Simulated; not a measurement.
Mulliken charges of CHClFNO2Si, SMILES `O=C1N[Si](F)(Cl)O1` from ωB97M-V/def2-TZVPP (PBE0-D4/def2-TZVP geometry).

```json
{"atom": "O1", "x (Å)": "0.388", "y (Å)": "-2.400", "z (Å)": "0.125", "charge (e)": "-0.257"}
{"atom": "C2", "x (Å)": "0.128", "y (Å)": "-1.247", "z (Å)": "0.070", "charge (e)": "0.387"}
{"atom": "N3", "x (Å)": "0.808", "y (Å)": "-0.156", "z (Å)": "-0.460", "charge (e)": "-0.309"}
{"atom": "Si4", "x (Å)": "-0.465", "y (Å)": "0.847", "z (Å)": "0.066", "charge (e)": "0.772"}
{"atom": "F5", "x (Å)": "-1.336", "y (Å)": "1.544", "z (Å)": "-1.038", "charge (e)": "-0.257"}
{"atom": "Cl6", "x (Å)": "-0.118", "y (Å)": "2.209", "z (Å)": "1.492", "charge (e)": "-0.130"}
{"atom": "O7", "x (Å)": "-1.029", "y (Å)": "-0.634", "z (Å)": "0.571", "charge (e)": "-0.342"}
{"atom": "H8", "x (Å)": "1.716", "y (Å)": "-0.221", "z (Å)": "-0.883", "charge (e)": "0.136"}
```

Problem. By hand: the dipole of these point charges (1 e Å = 4.8032 D).

Solution. Σ q r = (0.285, 0.339, -0.055) e Å, of length 0.446 e Å = 2.14 D.

Problem. How does the dipole of the full density compare? (Estimate.)

Solution. The calculation gave: (0.360, 0.646, -0.157) e Å, 3.63 D; the point charges give 0.59 times that, at 12° from its direction.

Point charges leave out the atoms' own dipoles, such as those of lone pairs, and Mulliken's split depends on the basis, so the two needn't agree.

Wall times of runs on this molecule (8 atoms): PBE0-D4/def2-TZVPP single point, 3.3 s; B97M-V/def2-TZVPP single point, 7.5 s; wB97M-V/def2-TZVPP single point, 12 s; PBE0-D4/def2-TZVP relaxation, 41 s; PBE0-D4/def2-TZVP vibrational analysis, 2.4 min. They ran on 4 threads of Arm Neoverse V2. The hosts were shared, and the program was a development build.
